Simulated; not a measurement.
`COB(N)S`. The species carries charge 0 and has multiplicity 1.

```xyz
11

C     1.492    0.742   -0.168
O     0.647   -0.151    0.508
B    -0.650   -0.397    0.164
N    -1.366   -1.318    0.944
S    -1.538    0.387   -1.246
H     1.102    1.765   -0.141
H     2.459    0.729    0.336
H     1.642    0.444   -1.211
H    -2.321   -1.570    0.776
H    -0.938   -1.778    1.728
H    -0.529    1.147   -1.691
```

List the harmonic frequencies (cm⁻¹, unscaled) at PBE0-D4/def2-TZVP. (Estimate.)

The calculation gave: 67, 136, 210, 225, 304, 356, 435, 495, 573, 590, 817, 857, 1130, 1181, 1189, 1280, 1409, 1497, 1498, 1502, 1625, 2744, 3021, 3085, 3131, 3644, 3752.

Is this a minimum?

Yes, all 27 modes are real.

Give the ideal-gas thermochemistry at 298.15 K and 1 bar (rigid rotor, harmonic oscillator; point group Cs, symmetry number 1).

Zero-point energy 219.8 kJ/mol; H(298) − E = 241.3 kJ/mol; entropy 346.6 J/(mol·K), of which translation 165.1, rotation 111.7, vibration 69.8; G(298) − E = 137.9 kJ/mol. Modes under 100 cm⁻¹ are hindered rotations or soft bends, so the harmonic entropy is rough.

And at 400, 500, 600, 800 and 1000 K?


```csv
T (K),H − E (kJ/mol),S (J/mol/K),G − E (kJ/mol)
400,253.3,381.2,100.8
500,266.9,411.5,61.2
600,282.0,439.0,18.6
800,315.7,487.4,-74.2
1000,353.2,529.1,-175.9
```

Wall times of runs on this molecule (11 atoms): PBE0-D4/def2-TZVP relaxation, 54 s; PBE0-D4/def2-TZVP vibrational analysis, 2.3 min. They ran on 4 threads of Arm Neoverse V1. The hosts were shared with other jobs. The program was a development build.
